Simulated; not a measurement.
Reactions of C₆H₁₄O, SMILES `CC(C)CC(C)O`.

Computed with an electronic-structure code on PBE0-D4/def2-TZVP structures; ΔE is electronic, products minus reactants. CBS: MP2 limit from def2 TZ/QZ plus the TZ coupled-cluster correction, frozen cores. This one scheme is used for every species, atoms too. For atomizations the MP2-based limit and the directly extrapolated one differ by several kJ/mol either way, and by 10 to 25 for some Ge, Se and Sn compounds, so smaller differences from it don't rank the levels. DFT in def2-TZVPP. B3LYP here is the variant with VWN-RPA as its local correlation; programs differ in this. No spin–orbit coupling; open shells (•) take unrestricted orbitals. Spin–orbit coupling would lower the free atoms: a little for C, O. One conformer a species, not always the lowest.

```tsv
reaction	CCSD(T)/CBS(def2) (eV)
`CC(C)CC(C)O` + `OCBF` → `COCBF` + `CC(C)CCO`	?
`CC(C)CC(C)O` + H₂ → ethanol + `CC(C)C`	-0.45
`CC(C)CC(C)O` + ethane → `CCC(C)CC(C)C` + H₂O	-0.37
`CC(C)CC(C)O` → `CCCOCCC`	0.56
`CC(C)CC(C)O` + `NC=O` → `CC(O)NC=O` + `CC(C)C`	0.09
`CC(C)CC(C)O` + `CCCC` → `CCCCCC(C)C` + ethanol	0.18
`CC(C)CC(C)O` → 6 C• + 14 H• + O•	86.44
`CC(C)CC(C)O` + H₂ → `CC(C)CCO` + CH₄	?
`CC(C)CC(C)O` + H–F → `CC(O)CF` + propane	0.49
`CC(C)CC(C)O` + `O[SiH2]O[SiH](O)O` → `CO[SiH](O)O[SiH2]O` + `CC(C)CCO`	?
```

Problem. Fill in the missing values. (Best estimate.)

Solution. The calculation gave: `CC(C)CC(C)O` + `OCBF` → `COCBF` + `CC(C)CCO`: +0.68 eV; `CC(C)CC(C)O` + H₂ → `CC(C)CCO` + CH₄: -0.52 eV; `CC(C)CC(C)O` + `O[SiH2]O[SiH](O)O` → `CO[SiH](O)O[SiH2]O` + `CC(C)CCO`: +0.76 eV.

Largest T1 diagnostic: 0.016, for `NC=O`.

Wall times of runs on species here (2 to 26 atoms): PBE0-D4/def2-TZVPP single point (21 runs), 0.05 to 16 s each on 2 to 6 threads, plus one NVIDIA H100 GPU for 7 of the runs; CCSD(T)/def2-TZVPP single point (21 runs), 0.1 s to 2.7 min each on 2 to 6 threads, plus one NVIDIA H100 GPU for 9 of the runs. They ran on various AMD EPYC, Arm Neoverse and Intel Xeon processors (where recorded). Some hosts and some GPUs were shared with other jobs. The program was a development build.
